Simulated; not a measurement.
Results of a calculation; reference values are marked as such.
Species: Pa32+. Configuration: [Kr] 4d10 4f13.

Code: a radial shooting solver on a logarithmic mesh with Libxc functionals. Model: Dirac Kohn-Sham, LB94 model potential, spin-unpolarised, spherical densities, finite nucleus; open shells fill j = l - 1/2 first; Fermi nuclear charge, rms radius 5.6995 fm.

Energy parts (eV):
kinetic: 890398.53
electron-nucleus: -1819797.76
Hartree: 211912.75
(The LB94 potential has no energy functional, so no total or exchange-correlation energy is given.)

Orbitals (lengths in bohr, moments of r in powers of bohr):
1s1/2: occ. 2; eigenvalue (eV) -113996.2; <r^4> 2.068e-07; <1/r> 120.2; <r> 0.01386; <r^2> 0.0002695; small-component weight 1.24e-01
2s1/2: occ. 2; eigenvalue (eV) -22038.05; <r^4> 0.00002813; <1/r> 30.36; <r> 0.05739; <r^2> 0.003971; small-component weight 2.93e-02
2p1/2: occ. 2; eigenvalue (eV) -21319.16; <r^4> 0.00001606; <1/r> 30.38; <r> 0.04647; <r^2> 0.002735; small-component weight 2.95e-02
2p3/2: occ. 4; eigenvalue (eV) -17663.74; <r^4> 0.00002986; <1/r> 22.55; <r> 0.05656; <r^2> 0.003898; small-component weight 2.50e-02
3s1/2: occ. 2; eigenvalue (eV) -6272.922; <r^4> 0.0009938; <1/r> 11.07; <r> 0.1491; <r^2> 0.02560; small-component weight 1.00e-02
3p1/2: occ. 2; eigenvalue (eV) -5938.455; <r^4> 0.0008408; <1/r> 11.01; <r> 0.1400; <r^2> 0.02297; small-component weight 1.00e-02
3p3/2: occ. 4; eigenvalue (eV) -5096.030; <r^4> 0.001316; <1/r> 8.940; <r> 0.1580; <r^2> 0.02903; small-component weight 8.73e-03
3d3/2: occ. 4; eigenvalue (eV) -4553.079; <r^4> 0.0008324; <1/r> 8.849; <r> 0.1363; <r^2> 0.02178; small-component weight 8.63e-03
3d5/2: occ. 6; eigenvalue (eV) -4380.374; <r^4> 0.0009472; <1/r> 8.427; <r> 0.1416; <r^2> 0.02339; small-component weight 8.30e-03
4s1/2: occ. 2; eigenvalue (eV) -2275.151; <r^4> 0.01956; <1/r> 4.792; <r> 0.3222; <r^2> 0.1172; small-component weight 3.70e-03
4p1/2: occ. 2; eigenvalue (eV) -2123.509; <r^4> 0.01970; <1/r> 4.700; <r> 0.3197; <r^2> 0.1163; small-component weight 3.62e-03
4p3/2: occ. 4; eigenvalue (eV) -1899.346; <r^4> 0.02907; <1/r> 3.987; <r> 0.3541; <r^2> 0.1421; small-component weight 3.12e-03
4d3/2: occ. 4; eigenvalue (eV) -1653.254; <r^4> 0.02943; <1/r> 3.831; <r> 0.3485; <r^2> 0.1395; small-component weight 2.94e-03
4d5/2: occ. 6; eigenvalue (eV) -1610.813; <r^4> 0.03264; <1/r> 3.685; <r> 0.3584; <r^2> 0.1473; small-component weight 2.82e-03
4f5/2: occ. 6; eigenvalue (eV) -1289.463; <r^4> 0.03021; <1/r> 3.462; <r> 0.3403; <r^2> 0.1339; small-component weight 2.53e-03
4f7/2: occ. 7; eigenvalue (eV) -1277.882; <r^4> 0.03162; <1/r> 3.409; <r> 0.3449; <r^2> 0.1374; small-component weight 2.49e-03

The highest occupied level is 4f7/2 at -1277.9 eV. The electron density at the nucleus is 5.715e+06 e/bohr^3. The density falls to 0.001 e/bohr^3 at r = 1.12 bohr. Summed over all electrons, <r^2> = 4.712 bohr^2, which gives a Langevin (diamagnetic) susceptibility term of -3.73 x 10^-6 cm^3/mol. For comparison, the ionisation energy in NIST's Atomic Spectra Database is 1220 eV (theoretical). In exact Kohn-Sham theory the highest level is minus the ionisation energy, but local and semilocal functionals leave it too shallow, through self-interaction and a potential that decays too fast; potentials with the right tail come closer.

Beside tabulated values, note that spin-unpolarised runs miss the spin-polarisation part of the exchange energy of open shells.

The calculation behind this took 0.13 s of wall time on one thread (processor not recorded).
